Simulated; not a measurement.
A nudged elastic band was laid between two geometries of C2H6BFO2 + H2 (14 atoms, charge 0, multiplicity 1).

The calculation used RKS revPBE-D4/6-31G* in the program.

- movable images: 5
- climbing image: yes
- spring: 5.0 eV/Å²
- optimiser: quadratic models (default)
- start path: through a guess of the saddle point
- force threshold: 0.05 eV/Å
- iteration limit: 60
- end points: relaxed

First end point:

```xyz
14
Properties=species:S:1:pos:R:3
B 0.503 0.418 -0.215
F 0.704 1.478 0.608
O 0.178 -0.820 0.284
C 0.008 -0.999 1.699
O 0.633 0.635 -1.559
C 0.423 -0.458 -2.466
H -1.395 2.453 1.649
H -2.046 2.678 1.938
H 0.763 -0.439 2.277
H -0.998 -0.666 2.012
H 0.110 -2.076 1.909
H -0.524 -0.984 -2.253
H 1.252 -1.186 -2.402
H 0.390 -0.034 -3.483
```

Last end point:

```xyz
14
Properties=species:S:1:pos:R:3
B -0.631 0.368 -0.159
F 1.149 2.021 1.268
O -0.105 -0.770 0.391
C -0.143 -0.936 1.820
O -0.491 0.653 -1.486
C 0.282 -0.238 -2.315
H 0.230 2.089 1.043
H -1.282 1.167 0.494
H 0.521 -0.198 2.299
H -1.171 -0.816 2.212
H 0.210 -1.956 2.043
H -0.223 -1.216 -2.414
H 1.287 -0.400 -1.890
H 0.367 0.233 -3.306
```

(1) What changes between the two ends?

(2) What energy profile does the band end with?

(3) What is the geometry of the highest image?

Results:

(1) Bonds broken: B1–F2, H7–H8. Bonds formed: B1–H8, F2–H7. C2H6BFO2 + H2 becomes C2H7BO2 + FH.

(2) The forces met the threshold. The highest image is number 4 of 0 to 6, 227.2 kJ/mol above the first end and 85.3 kJ/mol above the last; the last end lies 141.9 kJ/mol above the first. Neighbouring images differ by up to 2.3 eV, so the band resolves the path poorly. A vibrational analysis at the climbing image gives one clearly imaginary mode, 1000i cm⁻¹: a first-order saddle point. Another band between the same ends, with other settings, climbed to 1.48 eV only, so this may not be the lowest route. The orbitals stay closed-shell, which can raise the energy where a bond breaks towards radicals; this wasn't checked here.

| image | path coordinate (Å) | energy (kJ/mol) | B1–F2 (Å) | H7–H8 (Å) | B1–H8 (Å) |
| --- | --- | --- | --- | --- | --- |
| 0 | 0.00 | 0.0 | 1.36 | 0.75 | 4.03 |
| 1 | 2.38 | 0.2 | 1.36 | 0.75 | 3.99 |
| 2 | 4.77 | 0.0 | 1.36 | 0.75 | 3.91 |
| 3 | 7.15 | 1.9 | 1.36 | 0.75 | 3.22 |
| 4 | 9.53 | 227.2 | 1.73 | 1.02 | 1.38 |
| 5 | 12.80 | 142.5 | 2.83 | 1.81 | 1.22 |
| 6 | 16.07 | 141.9 | 2.82 | 1.85 | 1.22 |

(3) 
```xyz
14
Properties=species:S:1:pos:R:3
B -0.271 0.517 -0.058
F 0.663 1.586 0.933
O -0.176 -0.768 0.427
C -0.287 -1.005 1.832
O -0.143 0.834 -1.386
C 0.617 -0.040 -2.236
H -0.531 1.664 0.856
H -1.349 1.221 0.438
H -0.331 -2.095 1.983
H 0.581 -0.592 2.374
H -1.211 -0.551 2.243
H 1.694 0.202 -2.170
H 0.275 0.128 -3.270
H 0.469 -1.099 -1.965
```

The run took 2.6 min on 2 threads of AMD EPYC 9R45 96-Core Processor (Zen 5) (shared host), peak memory 0.17 GiB.
